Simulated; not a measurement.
CH9NSSi2 can be A, `C[SiH](S)N[SiH3]`, or B, `NC([SiH3])S[SiH3]`.

Gas-phase electronic energies from the program, PBE0-D4/def2-TZVP geometries. CCSD(T)/CBS adds triple-zeta CCSD(T) − MP2 to the extrapolated MP2 energy (def2 sets, frozen cores). DFT in def2-TZVPP. B3LYP here is the variant with VWN-RPA as its local correlation; programs differ in this. One conformer a species, not always the lowest.

(1) Which isomer does CCSD(T)/CBS put lower? Give the gap. (Estimate.)

(2) Give E(B) − E(A) in kcal/mol with HF/def2-TZVPP, MP2/def2-TZVPP, PBE-D4, B3LYP-D4, r2SCAN-D4, PBE0-D4, ωB97M-V. (Best estimate.)

Largest T1 diagnostic: 0.012.

Answers

(1) Computed: A, by 60.7 kcal/mol.

(2) Computed: HF/def2-TZVPP 64.4, MP2/def2-TZVPP 62.0, PBE-D4 54.4, B3LYP-D4 59.0, r2SCAN-D4 59.7, PBE0-D4 57.6, ωB97M-V 60.8. None reverses the order clearly.

From PBE to PBE0 (25 % exact exchange), in def2-TZVPP and without D4, E(B) − E(A) moves by +3.2 kcal/mol. In def2-TZVPP, CCSD(T) changes the Hartree–Fock value by −4.0 kcal/mol (the triples alone add −1.3 kcal/mol) and MP2 changes it by −2.4 kcal/mol.

Wall times of runs on species here (14 atoms): PBE-D4/def2-TZVPP single point (2 runs), 2.2 to 2.7 s each; PBE0-D4/def2-TZVP relaxation (2 runs), 48 to 82 s each. They ran on one NVIDIA H100 GPU, with 2 threads of AMD EPYC 7R13. The hosts and some GPUs were shared with other jobs. The program was a development build.
